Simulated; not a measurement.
A set of 12 reactions (group exchange), with CCSD(T)/CBS values in kJ/mol:

| reaction | ΔE |
| --- | --- |
| `[SiH3]/C=C\[SiH2]Cl` + CH₄ → `C[SiH2]/C=C/[SiH3]` + HCl | 95.1 |
| `BN1C[SiH2]1` + `C[SiH2]B[SiH3]` → `B[SiH2]B[SiH2]C` + `C1N[SiH2]1` | 155.7 |
| `C[SiH](Cl)C#CO` + `F[SiH](F)Cl` → `C[SiH](Cl)C#C[Si](F)(F)Cl` + H₂O | -129.0 |
| `[NH2][AlH][CH2]Cl` + `C[SiH3]` → `C[SiH2][AlH][CH2]Cl` + NH₃ | 84.7 |
| `[SiH3]Cl` + `C[CH2][SnH]([F])[F]` → `[F][SnH]([F])[SiH3]` + `CCCl` | 112.1 |
| `COB(Cl)Cl` + BH₃ → `BB(Cl)OC` + HCl | 91.8 |
| `CO[Si](C)(N)O` + CH₄ → `C[Si](C)(N)O` + CH₃OH | 119.9 |
| `CBBN` + CH₄ → `CBBC` + NH₃ | 129.9 |
| `C[S][ZnH]` + `F/C=C/Cl` → `C[S][Zn][F]` + `C=CCl` | -170.9 |
| `BB(N)O` + CH₃OH → `NB(O)CO` + BH₃ | -20.9 |
| `[NH2][Al]([OH])[CH]=O` + CH₄ → `[CH3][Al]([NH2])[CH]=O` + H₂O | 139.2 |
| `FCC[SiH2]Cl` + `FC1CO1` → `FC[C@@H]1O[C@H]1F` + `C[SiH2]Cl` | -14.2 |

Calculated with an electronic-structure code (gas phase, PBE0-D4/def2-TZVP geometries, no zero-point term in ΔE). CCSD(T)/CBS adds triple-zeta CCSD(T) − MP2 to the extrapolated MP2 energy (def2 sets, frozen cores). This one scheme is used for every species. Double bonds are as drawn, so ΔE can hold a change between cis and trans. Functionals use def2-TZVPP. B3LYP here is the variant with VWN-RPA as its local correlation; programs differ in this. Elements past krypton have def2 core potentials. For Sn outer-core shells are correlated without core-valence functions, which leaves a few kJ/mol of doubt a bond. Scalar relativity is left out up to krypton. Each species was taken in one conformer, which may not be the lowest. Close contacts that the SMILES don't draw, and that count in the energies: Cl···Al 2.70 Å in `[NH2][AlH][CH2]Cl`; Cl···Al 2.46 Å in `C[SiH2][AlH][CH2]Cl`.

Task: Give the mean, mean absolute and largest difference (level minus CCSD(T)/CBS, kJ/mol) for: PBE-D4, r2SCAN-D4, PBE0-D4, B3LYP-D4, ωB97X-V, PBE, r2SCAN, PBE0, HF/def2-TZVPP, MP2/def2-TZVPP, SCS-MP2/def2-TZVPP, MP2/def2-QZVPP, MP2/CBS(def2), CCSD/CBS(def2). (An estimate is asked.)

Result: The calculation gave: 
```json
{"level": "PBE-D4", "mean": "-0.7", "mean absolute": "11.0", "largest": "26.5"}
{"level": "r2SCAN-D4", "mean": "2.9", "mean absolute": "5.5", "largest": "19.0"}
{"level": "PBE0-D4", "mean": "0.3", "mean absolute": "8.0", "largest": "23.9"}
{"level": "B3LYP-D4", "mean": "4.5", "mean absolute": "6.5", "largest": "18.6"}
{"level": "ωB97X-V", "mean": "3.4", "mean absolute": "4.7", "largest": "21.7"}
{"level": "PBE", "mean": "-0.3", "mean absolute": "11.9", "largest": "31.6"}
{"level": "r2SCAN", "mean": "3.2", "mean absolute": "5.6", "largest": "21.0"}
{"level": "PBE0", "mean": "0.8", "mean absolute": "8.7", "largest": "27.5"}
{"level": "HF/def2-TZVPP", "mean": "8.5", "mean absolute": "10.0", "largest": "22.4"}
{"level": "MP2/def2-TZVPP", "mean": "4.1", "mean absolute": "5.0", "largest": "10.5"}
{"level": "SCS-MP2/def2-TZVPP", "mean": "5.0", "mean absolute": "5.4", "largest": "11.1"}
{"level": "MP2/def2-QZVPP", "mean": "2.8", "mean absolute": "5.2", "largest": "10.3"}
{"level": "MP2/CBS(def2)", "mean": "2.2", "mean absolute": "5.4", "largest": "10.5"}
{"level": "CCSD/CBS(def2)", "mean": "0.5", "mean absolute": "1.2", "largest": "3.8"}
```

The largest T1 diagnostic in the set is 0.015, for `C[S][Zn][F]` (customary mark 0.02).

CCSD(T)/CBS is a level of theory with its own doubt, and the functionals carry their triple-zeta basis error, so these figures describe this set and don't rank the functionals.

Wall-clock times of runs on species here (2 to 15 atoms): PBE-D4/def2-TZVPP single point (40 runs), 0.25 to 5.5 s each on 2 to 4 threads, plus one NVIDIA H100 GPU for 3 of the runs; B3LYP-D4/def2-TZVPP single point (40 runs), 0.25 to 9 s each on 2 to 4 threads, plus one NVIDIA H100 GPU for 3 of the runs; wB97X-V/def2-TZVPP single point (40 runs), 0.5 to 15 s each on 2 to 4 threads, plus one NVIDIA H100 GPU for 3 of the runs; CCSD(T)/def2-QZVPP single point (8 runs), 0.95 to 87 s each on 2 to 4 threads; PBE0-D4/def2-TZVP relaxation (40 runs), 0.65 s to 2.4 min each on 2 to 4 threads, plus one NVIDIA H100 GPU for 3 of the runs; PBE0-D4/def2-TZVP vibrational analysis (30 runs), 0.8 s to 5.1 min each on 2 to 4 threads, plus one NVIDIA H100 GPU for one of the runs. They ran on various AMD EPYC, Arm Neoverse and Intel Xeon processors (where recorded). Some hosts and some GPUs were shared, so the times are rough. The program was a development build.
